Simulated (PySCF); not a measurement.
Isomers of C6H12Se, from PBE0-D3(BJ)/def2-SVP geometry optimisation, gas phase in PySCF 2.14.0. One conformer each, no zero-point energy, no frequencies.

Question: Which is lowest in electronic energy at this level?
A. `[CH2:1]=[CH:2][CH2:3][CH2:4][Se:5][CH2:6][CH3:7]` with C1–C2–C3–C4 -117°, C2–C3–C4–Se5 179°, C3–C4–Se5–C6 64°, C4–Se5–C6–C7 63°: A = 3025, B = 811.6, C = 688.7 MHz, dipole 1.47 D
B. `[CH3:1][CH2:2][CH2:3][C@@H:4]1[CH2:5][C@H:6]1[SeH:7]` with C1–C2–C3–C4 -63°, C2–C3–C4–C5 160°, C5–C6–Se7–H -77°: A = 2829, B = 910.5, C = 735.1 MHz, dipole 1.36 D
C. `[CH3:1][CH2:2][CH2:3][C:4](=[Se:5])[CH2:6][CH3:7]` with C1–C2–C3–C4 62°, C2–C3–C4–Se5 66°, C3–C4–C6–C7 177°: A = 1958, B = 1258, C = 906.5 MHz, dipole 2.57 D
D. `[CH3:1][CH2:2][CH2:3][C@@H:4]1[CH2:5][CH2:6][Se:7]1` with C1–C2–C3–C4 180°, C2–C3–C4–C5 171°, C3–C4–C5–C6 -98°, C4–C5–C6–Se7 -19°, C5–C6–Se7–C4 15°, C3–C4–Se7–C6 103°: A = 3143, B = 1005, C = 837.2 MHz, dipole 1.70 D
E. `[CH3:1][CH2:2][CH2:3][CH2:4][C:5]([CH3:6])=[Se:7]` with C1–C2–C3–C4 61°, C2–C3–C4–C5 59°, C3–C4–C5–C6 65°: A = 2373, B = 1075, C = 839.8 MHz, dipole 2.70 D
F. `[CH2:1]1[CH2:2][CH2:3][CH2:4][Se:5][CH2:6][CH2:7]1` with C7–C1–C2–C3 -73°, C1–C2–C3–C4 57°, C2–C3–C4–Se5 -80°, C3–C4–Se5–C6 78°: A = 2603, B = 1489, C = 1055 MHz, dipole 1.74 D

Answer: F. That is `C1CCC[Se]CC1`, 11.6 kcal/mol below the next.

```csv
SMILES,mapped SMILES,E (Eh),relative (kcal/mol),relative (kJ/mol),dipole (D)
C1CCC[Se]CC1,[CH2:1]1[CH2:2][CH2:3][CH2:4][Se:5][CH2:6][CH2:7]1,-2636.40343,0.0,0.0,1.74
CCC[C@@H]1CC[Se]1,[CH3:1][CH2:2][CH2:3][C@@H:4]1[CH2:5][CH2:6][Se:7]1,-2636.38494,11.6,48.5,1.70
CCCC(=[Se])CC,[CH3:1][CH2:2][CH2:3][C:4](=[Se:5])[CH2:6][CH3:7],-2636.38254,13.1,54.8,2.57
CCCCC(C)=[Se],[CH3:1][CH2:2][CH2:3][CH2:4][C:5]([CH3:6])=[Se:7],-2636.38182,13.6,56.7,2.70
CCC[C@@H]1C[C@H]1[SeH],[CH3:1][CH2:2][CH2:3][C@@H:4]1[CH2:5][C@H:6]1[SeH:7],-2636.37243,19.5,81.4,1.36
C=CCC[Se]CC,[CH2:1]=[CH:2][CH2:3][CH2:4][Se:5][CH2:6][CH3:7],-2636.36693,22.9,95.8,1.47
```

As drawn, the highest has a C=C bond outside aromatic rings, which the lowest lacks.

Cost: 6 timed runs behind this (PBE0-D3(BJ)/def2-SVP geometry optimisation; inputs of 19 atoms) took 59 s to 4.3 min of wall time each (median 86 s), on one thread of Intel Xeon Platinum 8259CL (where recorded). Some hosts were shared, so the times are rough.
